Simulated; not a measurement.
Reactions of AlFH₄N₂, SMILES `[NH2][Al]([NH2])[F]`.

Calculated with an electronic-structure code (gas phase, PBE0-D4/def2-TZVP geometries, no zero-point term in ΔE). CCSD(T)/CBS adds triple-zeta CCSD(T) − MP2 to the extrapolated MP2 energy (def2 sets, frozen cores). This one scheme is used for every species. DFT in def2-TZVPP. Elements past krypton have def2 core potentials. For Br, Ge, Sn, Y outer-core shells are correlated without core-valence functions, which leaves a few kJ/mol of doubt a bond. Scalar relativity is left out up to krypton. Each species was taken in one conformer, which may not be the lowest.

```
                                                                                       reaction  CCSD(T)/CBS(def2) (kJ/mol)
                          `[NH2][Al]([NH2])[F]` + `CCB(C)F` → `C[CH2][Al]([NH2])[F]` + `CB(N)F`                         -25
          `[NH2][Al]([NH2])[F]` + `[F][Y]([F])[Cl]` → `[NH2][Al]([F])[F]` + `[NH2][Y]([F])[Cl]`                           ?
        `[NH2][Al]([NH2])[F]` + `[F][Y]([Cl])[Cl]` → `[NH2][Al]([F])[Cl]` + `[NH2][Y]([F])[Cl]`                          50
              `[NH2][Al]([NH2])[F]` + `[Br][AlH][Br]` → `[NH2][Al]([F])[Br]` + `[NH2][AlH][Br]`                         -10
              `[NH2][Al]([NH2])[F]` + `CS[SiH2][SiH3]` → `C[S][Al]([NH2])[F]` + `N[SiH2][SiH3]`                           ?
      `[NH2][Al]([NH2])[F]` + `[SiH3]OB(S)O[SiH3]` → `[NH2][Al]([F])[O][SiH3]` + `NB(S)O[SiH3]`                         -51
                `[NH2][Al]([NH2])[F]` + `[OH][Ge][SH]` → `[NH2][Al]([NH2])[SH]` + `[OH][Ge][F]`                          48
        `[NH2][Al]([NH2])[F]` + `N[SiH2][Si](N)(O)O` → `N[SiH2][Al]([NH2])[F]` + `N[Si](N)(O)O`                           1
`[NH2][Al]([NH2])[F]` + `[CH3][SnH]([OH])[SH]` → `[NH2][Al]([F])[SH]` + `[CH3][SnH]([NH2])[OH]`                           ?
                        `[NH2][Al]([NH2])[F]` + `N=C(O)Br` → `N=[C](O)[Al]([NH2])[NH2]` + `FBr`                         366
```

Problem. Fill in the missing values. (An estimate is asked.)

Solution. Computed: `[NH2][Al]([NH2])[F]` + `[F][Y]([F])[Cl]` → `[NH2][Al]([F])[F]` + `[NH2][Y]([F])[Cl]`: +27.9 kJ/mol; `[NH2][Al]([NH2])[F]` + `CS[SiH2][SiH3]` → `C[S][Al]([NH2])[F]` + `N[SiH2][SiH3]`: +4.2 kJ/mol; `[NH2][Al]([NH2])[F]` + `[CH3][SnH]([OH])[SH]` → `[NH2][Al]([F])[SH]` + `[CH3][SnH]([NH2])[OH]`: +43.8 kJ/mol.

Largest T1 diagnostic: 0.015, for `[OH][Ge][F]`.

Wall-clock times of runs on species here (2 to 14 atoms): PBE0-D4/def2-TZVPP single point (30 runs), 0.45 to 7.5 s each on 2 to 4 threads, plus one NVIDIA H100 GPU for 2 of the runs; PBE0-D4/def2-TZVP relaxation (30 runs), 2.9 s to 3.1 min each on 2 to 4 threads, plus one NVIDIA H100 GPU for 3 of the runs; CCSD(T)/def2-TZVPP single point (30 runs), 1.4 s to 5.5 min each on 2 to 4 threads, plus one NVIDIA H100 GPU for 6 of the runs; PBE0-D4/def2-TZVP vibrational analysis (23 runs), 7 s to 3.6 min each on 2 to 4 threads, plus one NVIDIA H100 GPU for one of the runs. They ran on various AMD EPYC, Arm Neoverse and Intel Xeon processors (where recorded). Some hosts and some GPUs were shared, and the program was a development build.
